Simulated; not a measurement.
The nuclear charge of the plutonium ion Pu2+ is varied continuously with 92 electrons held in [Rn] 5f6. Calculated with a radial shooting solver on a logarithmic mesh with Libxc functionals: scalar-relativistic Kohn-Sham, r2SCAN, spin-polarised, spherical densities, finite nucleus; open shells are filled with parallel spins first (spin-orbit coupling, left out, can overturn this in heavy ions); meta-GGA in the generalised Kohn-Sham scheme; Fermi nuclear charge, rms radius 5.8948 fm. By the Hellmann-Feynman theorem dE/dZ = E(electron-nucleus)/Z, the electronic potential at the nucleus (averaged over a nucleus of fixed radius). The scalar-relativistic energy here is not variational (the density holds large components alone), so the two differ by a part that grows with Z.

Z = 93.5: E (hartree) -29149.6725; E(electron-nucleus)/Z (hartree) -790.839; HOMO 5f; e(HOMO) (eV) -9.947; <r> HOMO (bohr) 1.452
Z = 93.75: E (hartree) -29350.4749; E(electron-nucleus)/Z (hartree) -794.441; HOMO 5f; e(HOMO) (eV) -13.023; <r> HOMO (bohr) 1.399
Z = 94: E (hartree) -29552.2079; E(electron-nucleus)/Z (hartree) -798.050; HOMO 5f; e(HOMO) (eV) -16.304; <r> HOMO (bohr) 1.355
Z = 94.25: E (hartree) -29754.8738; E(electron-nucleus)/Z (hartree) -801.667; HOMO 5f; e(HOMO) (eV) -19.764; <r> HOMO (bohr) 1.317
Z = 94.5: E (hartree) -29958.4749; E(electron-nucleus)/Z (hartree) -805.293; HOMO 5f; e(HOMO) (eV) -23.386; <r> HOMO (bohr) 1.283
Z = 94.75: E (hartree) -30163.0140; E(electron-nucleus)/Z (hartree) -808.929; HOMO 5f; e(HOMO) (eV) -27.157; <r> HOMO (bohr) 1.253
Z = 95: E (hartree) -30368.4938; E(electron-nucleus)/Z (hartree) -812.575; HOMO 5f; e(HOMO) (eV) -31.068; <r> HOMO (bohr) 1.225

The central difference of E at Z = 94 is -808.798 hartree, to compare with the third column; the second derivative is -14.9 hartree.

Cost: 7 timed runs behind this needed 0.27 to 0.39 s of wall time each (median 0.31 s), on one thread (processor not recorded).
